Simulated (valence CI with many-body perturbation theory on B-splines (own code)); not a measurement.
# Cf LXXXVI: electric-dipole lines

Calculated by configuration interaction combined with many-body perturbation theory (CI+MBPT): three valence electrons over a frozen Dirac-Fock core [Ne], a basis of 11 s, 11 p, 9 d, 7 f, 5 g, 2 h, 1 i functions for each j, with the one-electron correlation potential Σ1 (screened to all orders), the two-electron term Σ2, the three-electron term Σ3, Breit, model QED; selected single and double excitations, second order for the rest (own B-spline code, finite nucleus).

No measured spectrum was set against this ion. As an estimate, large intervals hold to a few tenths of a per cent, small ones and those within an open d or f shell to about a per cent.

Lines 151 to 200 of 274 in falling wavelength, among levels below 4258.9 eV, chosen from the strongest by gf and those to the six lowest levels. Wavelengths and rates use the calculated energies. Electric multipoles are in the length gauge, E1 and E2 with the static RPA response of the core. Weak lines are less certain than strong ones. Lines between different terms over intervals too small for the method are left out, as are lines whose strength nearly cancels. The highest levels of a list are the least certain.

Levels are named by their leading jj configuration (3d3/2^4 stands for four electrons in 3d with j = 3/2), which in mixed levels can hold well under half, so a name can repeat and another be missing. Letters in brackets count levels of one name in rising energy.

```tsv
λ vac (nm)	Upper	Lower	A (s⁻¹)	log gf	Branch %
0.7061	(3s 3p3/2 3d3/2) J=5/2 [b]	(3s 3p1/2 3p3/2) J=3/2 [b]	9.54e+12	-0.37	19.6
0.7059	(3s 3d3/2 3d5/2) J=7/2 [a]	(3s 3p1/2 3d5/2) J=5/2 [b]	1.06e+12	-1.20	3.2
0.7056	(3s 3p3/2 3d3/2) J=5/2 [a]	(3s 3p1/2 3p3/2) J=3/2 [a]	3.88e+12	-0.76	31.8
0.7053	(3p1/2 3p3/2 3d3/2) J=3/2 [a]	(3s 3p1/2 3d3/2) J=3/2 [a]	1.62e+13	-0.32	62.1
0.7047	(3s 3p3/2 3d5/2) J=3/2 [b]	(3s^2 3d5/2) J=5/2	3.86e+13	0.06	96.2
0.7047	(3p1/2 3p3/2 3d3/2) J=3/2 [b]	(3s 3p1/2 3d3/2) J=1/2	3.31e+13	-0.01	48.5
0.7044	(3p1/2 3p3/2 3d5/2) J=7/2 [b]	(3s 3p1/2 3d5/2) J=5/2 [a]	9.53e+12	-0.25	78.1
0.7042	(3s 3d3/2^2) J=5/2	(3s 3p1/2 3d3/2) J=3/2 [b]	5.58e+13	0.40	69.1
0.7039	(3s 3d3/2 3d5/2) J=5/2 [a]	(3s 3p1/2 3d5/2) J=7/2	3.45e+12	-0.81	12.4
0.7038	(3s 3p3/2 3d5/2) J=5/2 [b]	(3s^2 3d5/2) J=5/2	3.58e+13	0.20	93.1
0.7033	(3p1/2 3p3/2 3d3/2) J=1/2 [a]	(3s 3p1/2 3d3/2) J=3/2 [a]	2.74e+13	-0.39	87.1
0.7030	(3s 3p3/2 3d3/2) J=3/2 [a]	(3s 3p1/2 3p3/2) J=5/2	9.60e+11	-1.55	2.1
0.7026	(3s 3p3/2^2) J=3/2	(3s^2 3p3/2) J=3/2	6.21e+13	0.26	99.8
0.7014	(3s 3d3/2^2) J=3/2	(3p1/2^2 3p3/2) J=3/2	1.32e+13	-0.41	29.8
0.7008	(3p1/2 3p3/2 3d5/2) J=5/2 [b]	(3s 3p1/2 3d5/2) J=5/2 [a]	9.67e+12	-0.37	38.8
0.7001	(3s 3d3/2 3d5/2) J=7/2 [a]	(3s 3p1/2 3d5/2) J=7/2	2.26e+13	0.12	69.0
0.7000	(3p1/2 3p3/2 3d3/2) J=5/2 [b]	(3s 3p1/2 3d3/2) J=5/2	1.25e+13	-0.26	31.3
0.6998	(3s 3p3/2 3d3/2) J=7/2	(3s 3p1/2 3p3/2) J=5/2	2.28e+13	0.13	99.3
0.6997	(3p1/2 3p3/2 3d3/2) J=5/2 [b]	(3p1/2^2 3p3/2) J=3/2	1.13e+13	-0.30	28.4
0.6997	(3p1/2 3p3/2^2) J=3/2	(3s 3p1/2 3p3/2) J=3/2 [a]	7.31e+12	-0.67	22.7
0.6990	(3s 3p3/2 3d3/2) J=3/2 [b]	(3s 3p1/2 3p3/2) J=1/2	2.22e+13	-0.19	31.8
0.6974	(3s 3p3/2 3d3/2) J=5/2 [b]	(3s 3p1/2 3p3/2) J=5/2	3.11e+13	0.13	63.8
0.6973	(3p1/2 3p3/2 3d3/2) J=1/2 [b]	(3p1/2^2 3p3/2) J=3/2	2.02e+13	-0.53	64.7
0.6959	(3s 3d3/2 3d5/2) J=5/2 [b]	(3s 3p1/2 3d5/2) J=3/2	1.63e+13	-0.15	33.7
0.6958	(3s 3p1/2 3d3/2) J=1/2	(3s 3p1/2^2) J=1/2	3.15e+13	-0.34	99.8
0.6949	(3s 3d3/2 3d5/2) J=5/2 [a]	(3s 3p1/2 3d5/2) J=5/2 [a]	2.08e+13	-0.04	74.9
0.6945	(3p1/2 3d3/2^2) J=1/2	(3p1/2^2 3d3/2) J=3/2	2.43e+13	-0.45	99.2
0.6945	(3s 3d3/2 3d5/2) J=7/2 [b]	(3s 3p1/2 3d5/2) J=5/2 [b]	3.20e+13	0.27	81.9
0.6942	(3s 3d3/2 3d5/2) J=5/2 [b]	(3s 3p1/2 3d5/2) J=5/2 [b]	2.38e+13	0.01	49.2
0.6941	(3s 3d3/2^2) J=1/2	(3s 3p1/2 3d3/2) J=3/2 [b]	4.14e+13	-0.22	52.6
0.6940	(3p1/2 3d3/2^2) J=3/2	(3p1/2^2 3d3/2) J=3/2	4.73e+13	0.14	99.5
0.6933	(3s 3p3/2 3d3/2) J=1/2 [a]	(3s 3p1/2 3p3/2) J=3/2 [a]	2.34e+13	-0.47	91.5
0.6929	(3p1/2 3p3/2 3d5/2) J=3/2 [b]	(3s 3p1/2 3d5/2) J=5/2 [a]	7.55e+12	-0.66	33.1
0.6926	(3s 3d3/2 3d5/2) J=9/2	(3s 3p1/2 3d5/2) J=7/2	4.11e+13	0.47	97.1
0.6923	(3s 3p3/2 3d3/2) J=3/2 [a]	(3s 3p1/2 3p3/2) J=3/2 [a]	4.18e+13	0.08	89.4
0.6916	(3s 3d3/2 3d5/2) J=3/2 [b]	(3s 3p1/2 3d5/2) J=3/2	2.95e+13	-0.07	60.5
0.6912	(3s 3d3/2 3d5/2) J=7/2 [a]	(3s 3p1/2 3d5/2) J=5/2 [a]	7.62e+12	-0.36	23.2
0.6909	(3s 3d3/2 3d5/2) J=3/2 [a]	(3s 3p1/2 3d5/2) J=5/2 [a]	2.09e+13	-0.22	83.9
0.6906	(3s 3p3/2 3d3/2) J=3/2 [b]	(3s 3p1/2 3p3/2) J=3/2 [b]	3.40e+13	-0.01	48.7
0.6901	(3s 3d3/2^2) J=3/2	(3s 3p1/2 3d3/2) J=3/2 [a]	2.84e+13	-0.09	64.1
0.6899	(3s 3d3/2 3d5/2) J=3/2 [b]	(3s 3p1/2 3d5/2) J=5/2 [b]	1.68e+13	-0.32	34.5
0.6890	(3p1/2 3p3/2^2) J=1/2	(3s 3p1/2 3p3/2) J=3/2 [a]	3.02e+11	-2.37	0.9
0.6889	(3s 3d3/2 3d5/2) J=7/2 [b]	(3s 3p1/2 3d5/2) J=7/2	5.19e+12	-0.53	13.3
0.6886	(3s 3d3/2 3d5/2) J=5/2 [b]	(3s 3p1/2 3d5/2) J=7/2	2.75e+12	-0.93	5.7
0.6884	(3s 3p1/2 3d3/2) J=3/2 [b]	(3s 3p1/2^2) J=1/2	5.81e+13	0.22	99.9
0.6883	(3s 3p3/2 3d3/2) J=1/2 [b]	(3s 3p1/2 3p3/2) J=1/2	3.79e+13	-0.27	42.3
0.6882	(3p1/2 3p3/2 3d3/2) J=3/2 [b]	(3p1/2^2 3p3/2) J=3/2	2.85e+13	-0.09	41.8
0.6873	(3s^2 3d3/2) J=3/2	(3s^2 3p1/2) J=1/2	5.98e+13	0.23	100.0
0.6869	(3s 3p3/2 3d3/2) J=5/2 [b]	(3s 3p1/2 3p3/2) J=3/2 [a]	6.07e+12	-0.59	12.4
0.6868	(3s 3d3/2 3d5/2) J=1/2	(3s 3p1/2 3d5/2) J=3/2	5.01e+13	-0.15	95.8
```

Run time: the run behind this needed 94 s (wall time) on one thread of Arm Neoverse V1. The host was shared, so the time is rough.
